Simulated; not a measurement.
Relaxation of C30H34, a nanocrystal cut from hexagonal diamond with RKS PBE-D4/def2-SVP.

```sh
$ dft run in.yaml --threads 2 --pin off --events-out ev --progress --plain --max-ram 32768MiB --backend cuda --devices 0, --max-vram 18GiB
```

```yaml
crystal:
  periodic: [false, false, false]
  atoms:
    - {symbol: C, position_ang: [0.001360, -2.908340, -0.841820]}
    - {symbol: C, position_ang: [-1.237430, -2.173080, -0.336460]}
    - {symbol: C, position_ang: [0.001210, -2.851600, 1.781620]}
    - {symbol: C, position_ang: [-1.238880, -2.166660, 1.208890]}
    - {symbol: C, position_ang: [-1.246720, -0.720040, -2.418150]}
    - {symbol: C, position_ang: [-1.255200, -0.725750, -0.875340]}
    - {symbol: C, position_ang: [-2.500140, 0.012320, -0.336040]}
    - {symbol: C, position_ang: [-1.249040, -0.722470, 1.700660]}
    - {symbol: C, position_ang: [-2.494870, 0.008300, 1.209630]}
    - {symbol: C, position_ang: [-2.519500, 1.453070, -0.841030]}
    - {symbol: C, position_ang: [-2.468970, 1.424350, 1.783180]}
    - {symbol: C, position_ang: [1.239270, -2.171550, -0.336370]}
    - {symbol: C, position_ang: [1.241250, -2.166020, 1.209230]}
    - {symbol: C, position_ang: [1.245800, -0.718900, -2.419160]}
    - {symbol: C, position_ang: [-0.001030, 0.000760, -2.931470]}
    - {symbol: C, position_ang: [1.255850, -0.724250, -0.876110]}
    - {symbol: C, position_ang: [0.000140, 0.000500, -0.357850]}
    - {symbol: C, position_ang: [1.251640, -0.721640, 1.699970]}
    - {symbol: C, position_ang: [0.000880, -0.000080, 1.187450]}
    - {symbol: C, position_ang: [-0.001670, 1.439930, -2.418180]}
    - {symbol: C, position_ang: [-0.001210, 1.450840, -0.875320]}
    - {symbol: C, position_ang: [-1.263520, 2.158630, -0.335180]}
    - {symbol: C, position_ang: [0.000020, 1.443680, 1.700210]}
    - {symbol: C, position_ang: [-1.256620, 2.156520, 1.210200]}
    - {symbol: C, position_ang: [2.500210, 0.014540, -0.337100]}
    - {symbol: C, position_ang: [2.496460, 0.010040, 1.208110]}
    - {symbol: C, position_ang: [2.517090, 1.454740, -0.842870]}
    - {symbol: C, position_ang: [1.260950, 2.159140, -0.336620]}
    - {symbol: C, position_ang: [2.469420, 1.426500, 1.780490]}
    - {symbol: C, position_ang: [1.255450, 2.157280, 1.208440]}
    - {symbol: H, position_ang: [0.002130, -3.939270, -0.487660]}
    - {symbol: H, position_ang: [0.000930, -2.968070, -1.927950]}
    - {symbol: H, position_ang: [-2.134760, -2.684830, -0.704610]}
    - {symbol: H, position_ang: [0.002040, -3.920590, 1.567930]}
    - {symbol: H, position_ang: [0.001380, -2.744930, 2.869590]}
    - {symbol: H, position_ang: [-2.135050, -2.675010, 1.582180]}
    - {symbol: H, position_ang: [-1.269260, -1.736970, -2.811350]}
    - {symbol: H, position_ang: [-2.139540, -0.231630, -2.809790]}
    - {symbol: H, position_ang: [-3.392440, -0.508920, -0.703160]}
    - {symbol: H, position_ang: [-1.239170, -0.717700, 2.797590]}
    - {symbol: H, position_ang: [-3.381940, -0.515320, 1.582850]}
    - {symbol: H, position_ang: [-2.571480, 1.484700, -1.927140]}
    - {symbol: H, position_ang: [-3.413050, 1.967800, -0.487460]}
    - {symbol: H, position_ang: [-3.394840, 1.957980, 1.569800]}
    - {symbol: H, position_ang: [-2.376340, 1.371230, 2.871160]}
    - {symbol: H, position_ang: [2.136650, -2.683030, -0.704240]}
    - {symbol: H, position_ang: [2.138320, -2.673490, 1.582260]}
    - {symbol: H, position_ang: [1.268260, -1.736160, -2.811220]}
    - {symbol: H, position_ang: [2.139020, -0.231660, -2.811660]}
    - {symbol: H, position_ang: [-0.001230, 0.001660, -4.028150]}
    - {symbol: H, position_ang: [1.242350, -0.715680, 2.796540]}
    - {symbol: H, position_ang: [-0.871360, 1.968000, -2.810060]}
    - {symbol: H, position_ang: [0.866720, 1.969620, -2.811190]}
    - {symbol: H, position_ang: [-1.258670, 3.191840, -0.702430]}
    - {symbol: H, position_ang: [0.000520, 1.433220, 2.796760]}
    - {symbol: H, position_ang: [-1.247820, 3.186860, 1.583700]}
    - {symbol: H, position_ang: [3.391550, -0.506590, -0.705710]}
    - {symbol: H, position_ang: [3.384630, -0.512320, 1.580900]}
    - {symbol: H, position_ang: [2.565770, 1.483760, -1.928990]}
    - {symbol: H, position_ang: [3.410420, 1.971360, -0.491610]}
    - {symbol: H, position_ang: [1.255170, 3.191550, -0.705380]}
    - {symbol: H, position_ang: [2.377760, 1.373120, 2.868630]}
    - {symbol: H, position_ang: [3.394550, 1.961240, 1.565120]}
    - {symbol: H, position_ang: [1.246570, 3.187470, 1.581730]}
basis:
  gaussian: {orbitals: def2-SVP, fitting: {mean_field: def2-universal-jkfit}}
hamiltonian: {xc: pbe, dispersion: d4}
scf: {lower_state_search: "off"}
output: {orbitals: {seedname: orbitals}}
relax: {f_tol: 0.03, max_steps: 70}
```

Hardware: 2 threads of AMD EPYC 7R13 on a shared host and a share (18 GiB) of an NVIDIA H100 80GB HBM3. Wall time 28 s, peak host memory 1.1 GiB.

Positions (Å) and forces (eV/Å) at steps 1, 2, 3 of 3:

```xyz
64
step=1 energy=-31606.4582 eV
C     0.001   -2.908   -0.842   -0.002    0.371    0.193
C    -1.237   -2.173   -0.336    0.248   -0.017   -0.135
C     0.001   -2.852    1.782    0.009    0.250   -0.277
C    -1.239   -2.167    1.209    0.230    0.057    0.374
C    -1.247   -0.720   -2.418    0.405    0.237    0.120
C    -1.255   -0.726   -0.875   -0.450   -0.250   -0.189
C    -2.500    0.012   -0.336    0.100    0.235   -0.131
C    -1.249   -0.722    1.701   -0.327   -0.192   -0.372
C    -2.495    0.008    1.210    0.169    0.161    0.372
C    -2.519    1.453   -0.841    0.320   -0.178    0.195
C    -2.469    1.424    1.783    0.218   -0.127   -0.281
C     1.239   -2.172   -0.336   -0.249   -0.025   -0.142
C     1.241   -2.166    1.209   -0.222    0.065    0.362
C     1.246   -0.719   -2.419   -0.397    0.232    0.131
C    -0.001    0.001   -2.931    0.007    0.001   -0.083
C     1.256   -0.724   -0.876    0.439   -0.258   -0.182
C     0.000    0.001   -0.358   -0.007   -0.011   -0.276
C     1.252   -0.722    1.700    0.317   -0.184   -0.371
C     0.001    0.000    1.187   -0.007   -0.001    0.932
C    -0.002    1.440   -2.418    0.000   -0.464    0.126
C    -0.001    1.451   -0.875    0.001    0.499   -0.185
C    -1.264    2.159   -0.335   -0.140   -0.208   -0.143
C     0.000    1.444    1.700    0.003    0.378   -0.368
C    -1.257    2.157    1.210   -0.051   -0.227    0.363
C     2.500    0.015   -0.337   -0.106    0.229   -0.143
C     2.496    0.010    1.208   -0.166    0.163    0.369
C     2.517    1.455   -0.843   -0.318   -0.182    0.191
C     1.261    2.159   -0.337    0.142   -0.207   -0.140
C     2.469    1.427    1.780   -0.217   -0.125   -0.275
C     1.255    2.157    1.208    0.059   -0.226    0.373
H     0.002   -3.939   -0.488    0.000   -0.568    0.122
H     0.001   -2.968   -1.928    0.002   -0.081   -0.618
H    -2.135   -2.685   -0.705   -0.420   -0.169   -0.184
H     0.002   -3.921    1.568   -0.001   -0.599   -0.082
H     0.001   -2.745    2.870   -0.002   -0.016    0.580
H    -2.135   -2.675    1.582   -0.426   -0.184    0.169
H    -1.269   -1.737   -2.811   -0.029   -0.556   -0.226
H    -2.140   -0.232   -2.810   -0.498    0.252   -0.229
H    -3.392   -0.509   -0.703   -0.353   -0.282   -0.184
H    -1.239   -0.718    2.798    0.040    0.025    0.504
H    -3.382   -0.515    1.583   -0.381   -0.276    0.171
H    -2.571    1.485   -1.927   -0.067    0.034   -0.618
H    -3.413    1.968   -0.487   -0.490    0.281    0.129
H    -3.395    1.958    1.570   -0.532    0.308   -0.084
H    -2.376    1.371    2.871   -0.013    0.004    0.579
H     2.137   -2.683   -0.704    0.426   -0.169   -0.188
H     2.138   -2.673    1.582    0.417   -0.184    0.165
H     1.268   -1.736   -2.811    0.027   -0.559   -0.229
H     2.139   -0.232   -2.812    0.492    0.256   -0.230
H    -0.001    0.002   -4.028   -0.001   -0.003   -0.483
H     1.242   -0.716    2.797   -0.040    0.023    0.517
H    -0.871    1.968   -2.810   -0.475    0.305   -0.230
H     0.867    1.970   -2.811    0.471    0.303   -0.227
H    -1.259    3.192   -0.702    0.064    0.450   -0.188
H     0.001    1.433    2.797    0.002   -0.049    0.518
H    -1.248    3.187    1.584    0.050    0.456    0.167
H     3.392   -0.507   -0.706    0.366   -0.283   -0.186
H     3.385   -0.512    1.581    0.378   -0.274    0.168
H     2.566    1.484   -1.929    0.074    0.040   -0.624
H     3.410    1.971   -0.492    0.491    0.282    0.124
H     1.255    3.192   -0.705   -0.064    0.461   -0.184
H     2.378    1.373    2.869    0.017    0.011    0.576
H     3.395    1.961    1.565    0.522    0.302   -0.078
H     1.247    3.187    1.582   -0.051    0.463    0.170
64
step=2 energy=-31606.7578 eV
C     0.001   -2.918   -0.853    0.000    0.099    0.150
C    -1.242   -2.184   -0.335    0.041   -0.058   -0.198
C     0.002   -2.874    1.796    0.002    0.143   -0.103
C    -1.243   -2.181    1.226    0.038    0.034    0.149
C    -1.249   -0.721   -2.437    0.066    0.039   -0.004
C    -1.267   -0.732   -0.883   -0.102   -0.060    0.033
C    -2.513    0.015   -0.334   -0.030    0.067   -0.196
C    -1.262   -0.729    1.714   -0.050   -0.031   -0.048
C    -2.510    0.011    1.227    0.051    0.017    0.143
C    -2.528    1.458   -0.851    0.086   -0.047    0.145
C    -2.489    1.436    1.796    0.126   -0.075   -0.096
C     1.243   -2.183   -0.336   -0.042   -0.054   -0.193
C     1.246   -2.179    1.225   -0.036    0.030    0.149
C     1.248   -0.720   -2.438   -0.065    0.040    0.000
C    -0.001    0.000   -2.961    0.001    0.001    0.138
C     1.267   -0.731   -0.884    0.102   -0.066    0.027
C     0.000    0.000   -0.357    0.001    0.004   -0.235
C     1.263   -0.728    1.713    0.049   -0.031   -0.055
C     0.000    0.000    1.212    0.002    0.001    0.313
C    -0.002    1.442   -2.437    0.002   -0.077   -0.003
C    -0.001    1.463   -0.883   -0.005    0.119    0.032
C    -1.271    2.167   -0.334   -0.069   -0.010   -0.195
C     0.000    1.457    1.714   -0.003    0.060   -0.056
C    -1.266    2.167    1.226    0.012   -0.045    0.148
C     2.513    0.017   -0.336    0.026    0.065   -0.195
C     2.511    0.013    1.225   -0.046    0.018    0.151
C     2.526    1.460   -0.853   -0.088   -0.049    0.146
C     1.269    2.168   -0.335    0.070   -0.009   -0.198
C     2.489    1.438    1.795   -0.125   -0.072   -0.101
C     1.265    2.168    1.225   -0.008   -0.050    0.152
H     0.002   -3.966   -0.512    0.000   -0.177    0.031
H     0.000   -2.969   -1.952    0.000   -0.022   -0.166
H    -2.151   -2.694   -0.708   -0.133   -0.070   -0.039
H     0.003   -3.954    1.572   -0.001   -0.168   -0.036
H     0.002   -2.783    2.897    0.000   -0.012    0.174
H    -2.152   -2.688    1.601   -0.129   -0.060    0.032
H    -1.274   -1.750   -2.835   -0.025   -0.171   -0.064
H    -2.153   -0.230   -2.835   -0.162    0.064   -0.064
H    -3.408   -0.518   -0.707   -0.125   -0.081   -0.040
H    -1.249   -0.723    2.822    0.011    0.007    0.178
H    -3.403   -0.523    1.602   -0.118   -0.082    0.033
H    -2.574    1.485   -1.951   -0.018    0.008   -0.166
H    -3.436    1.981   -0.510   -0.151    0.088    0.032
H    -3.425    1.976    1.573   -0.148    0.085   -0.036
H    -2.410    1.391    2.898   -0.010    0.006    0.174
H     2.152   -2.692   -0.710    0.134   -0.070   -0.039
H     2.155   -2.687    1.599    0.126   -0.059    0.032
H     1.273   -1.749   -2.836    0.025   -0.172   -0.064
H     2.151   -0.229   -2.836    0.159    0.066   -0.064
H    -0.001    0.001   -4.068   -0.001   -0.001   -0.123
H     1.252   -0.721    2.821   -0.011    0.005    0.180
H    -0.880    1.978   -2.835   -0.138    0.108   -0.064
H     0.876    1.979   -2.835    0.137    0.107   -0.064
H    -1.258    3.209   -0.708    0.006    0.150   -0.039
H     0.001    1.444    2.822    0.000   -0.014    0.181
H    -1.251    3.208    1.601    0.011    0.140    0.032
H     3.408   -0.515   -0.710    0.128   -0.082   -0.040
H     3.405   -0.520    1.599    0.117   -0.082    0.033
H     2.570    1.486   -1.953    0.020    0.011   -0.170
H     3.434    1.985   -0.513    0.153    0.087    0.032
H     1.255    3.210   -0.709   -0.008    0.153   -0.039
H     2.411    1.392    2.896    0.011    0.006    0.173
H     3.424    1.978    1.570    0.146    0.085   -0.034
H     1.250    3.209    1.600   -0.012    0.142    0.032
64
step=3 energy=-31606.7964 eV
C     0.001   -2.926   -0.853    0.000    0.000   -0.010
C    -1.247   -2.194   -0.339    0.007    0.013    0.013
C     0.002   -2.879    1.799    0.000   -0.018   -0.008
C    -1.247   -2.185    1.233    0.006   -0.005    0.002
C    -1.255   -0.724   -2.445    0.019    0.012    0.004
C    -1.275   -0.736   -0.886   -0.019   -0.011   -0.013
C    -2.523    0.015   -0.338    0.015   -0.001    0.014
C    -1.266   -0.732    1.724   -0.013   -0.007   -0.011
C    -2.516    0.010    1.234   -0.001    0.007    0.002
C    -2.535    1.462   -0.851    0.000    0.000   -0.010
C    -2.493    1.438    1.800   -0.015    0.009   -0.009
C     1.248   -2.193   -0.340   -0.007    0.013    0.013
C     1.250   -2.184    1.232   -0.006   -0.005    0.002
C     1.253   -0.723   -2.446   -0.019    0.013    0.004
C    -0.001    0.000   -2.964   -0.001    0.000   -0.024
C     1.274   -0.735   -0.887    0.020   -0.011   -0.012
C     0.000    0.000   -0.361    0.000   -0.001   -0.022
C     1.268   -0.731    1.722    0.013   -0.006   -0.010
C     0.001    0.000    1.225    0.000    0.000    0.019
C    -0.002    1.448   -2.445    0.000   -0.024    0.003
C    -0.001    1.472   -0.886    0.000    0.023   -0.011
C    -1.277    2.176   -0.339    0.008   -0.012    0.014
C     0.000    1.463    1.723    0.000    0.015   -0.011
C    -1.268    2.173    1.233   -0.007   -0.003    0.002
C     2.523    0.017   -0.340   -0.015   -0.001    0.013
C     2.517    0.012    1.232    0.001    0.007    0.001
C     2.534    1.464   -0.853    0.000    0.000   -0.009
C     1.275    2.177   -0.340   -0.008   -0.012    0.014
C     2.493    1.440    1.798    0.015    0.009   -0.008
C     1.267    2.174    1.232    0.007   -0.003    0.001
H     0.002   -3.982   -0.517    0.000    0.009    0.003
H     0.000   -2.977   -1.958    0.000   -0.010   -0.003
H    -2.160   -2.709   -0.709    0.008    0.011    0.005
H     0.002   -3.962    1.566    0.000   -0.006    0.005
H     0.002   -2.800    2.907    0.000    0.000    0.000
H    -2.160   -2.696    1.605    0.003    0.004    0.003
H    -1.283   -1.758   -2.845    0.008    0.007    0.001
H    -2.165   -0.232   -2.845    0.010    0.004    0.001
H    -3.426   -0.519   -0.708    0.013    0.002    0.005
H    -1.255   -0.726    2.837    0.003    0.002   -0.005
H    -3.414   -0.526    1.606    0.005    0.001    0.003
H    -2.581    1.488   -1.956   -0.009    0.005   -0.004
H    -3.450    1.990   -0.515    0.008   -0.005    0.003
H    -3.432    1.980    1.568   -0.005    0.003    0.005
H    -2.424    1.399    2.908    0.000    0.000    0.000
H     2.162   -2.707   -0.711   -0.008    0.011    0.004
H     2.164   -2.695    1.604   -0.003    0.004    0.003
H     1.282   -1.757   -2.847   -0.009    0.007    0.001
H     2.163   -0.230   -2.847   -0.010    0.003    0.001
H    -0.002    0.000   -4.075    0.000    0.000   -0.006
H     1.258   -0.725    2.836   -0.003    0.002   -0.005
H    -0.883    1.989   -2.845    0.002   -0.011    0.001
H     0.879    1.990   -2.846   -0.002   -0.011    0.001
H    -1.266    3.225   -0.709    0.005   -0.012    0.005
H     0.001    1.451    2.837    0.000   -0.004   -0.005
H    -1.254    3.219    1.605    0.002   -0.004    0.003
H     3.426   -0.516   -0.711   -0.013    0.002    0.005
H     3.416   -0.523    1.603   -0.005    0.001    0.003
H     2.578    1.490   -1.959    0.009    0.005   -0.004
H     3.448    1.993   -0.518   -0.008   -0.004    0.003
H     1.263    3.226   -0.710   -0.005   -0.012    0.005
H     2.426    1.401    2.906    0.000    0.000    0.001
H     3.431    1.983    1.565    0.005    0.003    0.005
H     1.253    3.220    1.604   -0.002   -0.005    0.003
```

Single mean-field runs in def2-SVP are fitted with def2-universal-jkfit.
